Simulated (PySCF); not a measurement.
C₂H₃O (SMILES C[C]=O), doublet, at a GFN2-xTB geometry.

The PySCF input:
```python
from pyscf import gto, scf, mp

mol = gto.M(
    atom='''
C    -1.159601    0.155552    0.084622
C     0.227238   -0.346757    0.192057
O     1.266786    0.045102   -0.234295
H    -1.538034    0.336691    1.088860
H    -1.772872   -0.622754   -0.365553
H    -1.229204    1.072478   -0.509017
''',
    basis='cc-pvtz',
    charge=0,
    spin=1,
    verbose=4,
)

mf = scf.UHF(mol)
mf.kernel()

pt = mp.MP2(mf, frozen=3)
pt.kernel()
print('E(MP2) = %.10f' % pt.e_tot)
```

Problem. What does this run give for the SCF-reference Mulliken (on the basis functions themselves) charges in atom order, MP2 correlation energy?

Solution. 
```yaml
SCF-reference Mulliken (on the basis functions themselves) charges in atom order: C1 -0.22, C2 0.15, O3 -0.26, H4 0.11, H5 0.11, H6 0.11
MP2 correlation energy: -0.5382 Eh
```

These values belong to the state on which the SCF converged, which isn't shown to be the lowest.
